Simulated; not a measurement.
Be IV, 1 electrons, occupied as 1s1. Method: non-relativistic Kohn-Sham, r2SCAN, spin-polarised, spherical densities, point nucleus; open shells are filled with parallel spins first; meta-GGA in the generalised Kohn-Sham scheme; computed with a radial shooting solver on a logarithmic mesh with Libxc functionals.

Normalised radial functions P(r) = r R(r), r in bohr:

r	1s up
0.01353	0.2056
0.01575	0.2372
0.01833	0.2733
0.02134	0.3144
0.02484	0.3609
0.02892	0.4133
0.03367	0.4721
0.0392	0.5376
0.04563	0.6098
0.05312	0.6889
0.06185	0.7744
0.072	0.8655
0.08382	0.9608
0.0968	1.0531
0.1127	1.1501
0.1312	1.2429
0.1527	1.3268
0.1778	1.3965
0.207	1.4459
0.241	1.4686
0.2805	1.4588
0.3266	1.4122
0.3802	1.3266
0.4426	1.2036
0.5152	1.0487
0.595	0.8813
0.6927	0.6958
0.8064	0.5157
0.9388	0.3553
1.093	0.2249
1.272	0.1291
1.481	0.0661

1s up: eigenvalue -195.23 eV, 0 radial nodes, <r> = 0.376 bohr, 90 % of the charge inside 0.668 bohr.

Time and hardware: the run behind this took 0.02 s (wall time) on one thread (processor not recorded).
